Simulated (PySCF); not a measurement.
Spinor energies of Am⁵⁶⁺ (americium, charge +56)

Start: [Kr] 4d3; 4d3/2 filled at m_j = -1/2, +1/2, +3/2. Calculated with PySCF 2.14 in an uncontracted even-tempered set (16 s from 9.2 bohr⁻², ratio 2.8; 14 p from 12 bohr⁻², ratio 2.8; 9 d from 12 bohr⁻², ratio 2.8; 3 f from 45 bohr⁻², ratio 3): generalised Hartree-Fock with the X2C-1e Hamiltonian and a Gaussian nucleus; one run each with spin-orbit coupling (SO) switched off, then screened by Boettger's factors.

| spinor shell | electrons | ε, spin-free (eV) | ε, screened SO (eV) | weight of nominal j (screened SO) | rms radius, screened SO (bohr) |
| --- | --- | --- | --- | --- | --- |
| 1s1/2 | 2 | -128912.6 | -128809.4 | 1.000 | 0.0145 |
| 2s1/2 | 2 | -27100.7 | -27064.5 | 1.000 | 0.0589 |
| 2p1/2 | 2 | -22882.8 | -26220.8 | 1.000 | 0.0492 |
| 2p3/2 | 4 | -22882.8 | -21716.5 | 1.000 | 0.0591 |
| 3s1/2 | 2 | -9204.6 | -9190.3 | 1.000 | 0.149 |
| 3p1/2 | 2 | -8014.7 | -8815.0 | 1.000 | 0.141 |
| 3p3/2 | 4 | -8014.7 | -7721.5 | 1.000 | 0.160 |
| 3d3/2 | 4 | -7029.6 | -7157.9 | 1.000 | 0.138 |
| 3d5/2 | 6 | -7029.6 | -6931.3 | 1.000 | 0.143 |
| 4s1/2 | 2 | -4245.8 | -4240.2 | 1.000 | 0.311 |
| 4p1/2 | 2 | -3813.5 | -4086.5 | 1.000 | 0.305 |
| 4p3/2 | 4 | -3813.5 | -3711.0 | 1.000 | 0.335 |
| 4d3/2 | 3 | -3448.3 | -3483.3 | 1.000 | 0.317 |

```json
{"quantity": "E (hartree)", "spin-free": "-27922.52309", "screened SO": "-28033.48866"}
{"quantity": "M_J", "spin-free": "3/2", "screened SO": "3/2"}
{"quantity": "⟨J²⟩", "spin-free": "6.750", "screened SO": "3.754"}
{"quantity": "⟨L²⟩", "spin-free": "12.000", "screened SO": "7.652"}
{"quantity": "⟨S²⟩", "spin-free": "3.750", "screened SO": "2.241"}
```

Each row is a mean over spinors that exchange with the open shell spreads.

Breit and QED terms are absent; they matter most for the inner s and p1/2 levels.

Densities and radii are taken from the X2C orbitals without a picture-change correction, which distorts them close to the nucleus.

Without spin-orbit coupling the j labels of p, d and f shells carry no meaning; the spin-free column gives the mean over the occupied spinors of each nl shell, and its ⟨J²⟩ belongs to a mixture of degenerate components.

Cost: of two timed runs behind this, the shorter took 7.4 s of wall time and the longer 20 s, on one thread of Arm Neoverse V1. The hosts were shared, so the times are rough. Work shared with other runs, such as the integrals, isn't counted.
